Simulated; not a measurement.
Consider the formal exchange of groups at the Se–Si bond: `C[Se][SiH](F)Cl` + `CO[SiH2]F` → `CO[SiH](F)[Se]C` + `F[SiH2]Cl`.

Isolated molecules relaxed with PBE0-D4/def2-TZVP; ΔE leaves out vibrations. CCSD(T)/CBS is the MP2 limit (def2-TZVPP, def2-QZVPP) plus CCSD(T) − MP2 in def2-TZVPP, frozen cores. This one scheme is used for every species. DFT in def2-TZVPP. For Se outer-core shells are correlated without core-valence functions, which leaves a few kJ/mol of doubt a bond. Scalar relativity is left out up to krypton. Each species was taken in one conformer, which may not be the lowest.

`C[Se][SiH](F)Cl`:

Z-matrix (Å, degrees):
```
C
Se 1 1.961
H 1 1.087 2 110.0
H 1 1.088 2 105.8 3 118.7
H 1 1.088 2 110.6 3 -122.9
Si 2 2.242 1 95.1 3 64.6
Cl 6 2.044 2 112.1 1 -58.3
F 6 1.588 2 107.0 1 -177.2
H 6 1.476 2 113.8 1 62.6
```

`CO[SiH2]F`:

```xyz
9

C     1.185    0.182   -0.674
O     0.091    0.762    0.005
Si   -1.126   -0.062    0.692
F    -2.063   -0.733   -0.415
H     0.915   -0.056   -1.707
H     2.004    0.903   -0.682
H     1.529   -0.733   -0.179
H    -1.933    0.916    1.445
H    -0.602   -1.179    1.514
```

`CO[SiH](F)[Se]C`:

Cartesian coordinates in Å:
```
C -2.539 -0.419 -0.113
O -1.738 0.660 -0.546
Si -0.179 0.901 -0.169
F 0.212 2.280 -0.856
Se 1.066 -0.817 -0.923
C 2.636 -0.432 0.185
H -2.697 -0.384 0.969
H -3.506 -0.338 -0.611
H -2.086 -1.381 -0.372
H 0.058 1.075 1.285
H 3.211 0.380 -0.252
H 2.329 -0.182 1.199
H 3.232 -1.342 0.201
```

`F[SiH2]Cl`:

Z-matrix (Å, degrees):
```
Si
F 1 1.589
Cl 1 2.036 2 108.8
H 1 1.475 2 108.3 3 -118.2
H 1 1.475 2 108.3 3 118.2
```

Q: Is it downhill or uphill in electronic energy at CCSD(T)/CBS, and by how much? (Best estimate.)

A: Computed: Nearly level: ΔE = +1.1 kJ/mol.

Q: What do these levels give: r2SCAN-D4, PBE0-D4, ωB97X-V, ωB97M-V, B2PLYP, PBE, r2SCAN, PBE0, MP2/def2-QZVPP, SCS-MP2/def2-QZVPP, MP2/CBS(def2), CCSD/CBS(def2)? (An estimate is asked.)

A: the program gave: r2SCAN-D4 0.9, PBE0-D4 1.4, ωB97X-V 1.3, ωB97M-V 1.5, B2PLYP 1.5, PBE 2.0, r2SCAN 1.1, PBE0 1.3, MP2/def2-QZVPP 2.0, SCS-MP2/def2-QZVPP 1.7, MP2/CBS(def2) 2.3, CCSD/CBS(def2) 0.8 kJ/mol.

Largest T1 diagnostic among the species: 0.011.

Wall-clock times of runs on species here (5 to 13 atoms): PBE0-D4/def2-TZVPP single point (4 runs), 2.4 to 7 s each on 2 to 4 threads, plus one NVIDIA H100 GPU for one of the runs; B97M-V/def2-TZVPP single point (3 runs), 6 to 19 s each on 2 to 4 threads; MP2/def2-QZVPP single point (3 runs), 9 to 44 s each on 2 to 4 threads, plus one NVIDIA H100 GPU for one of the runs; PBE0-D4/def2-TZVP vibrational analysis (3 runs), 21 s to 5.1 min each on 2 to 4 threads. The processor was AMD EPYC 7R13 (where recorded). Some hosts and some GPUs were shared, and the program was a development build.
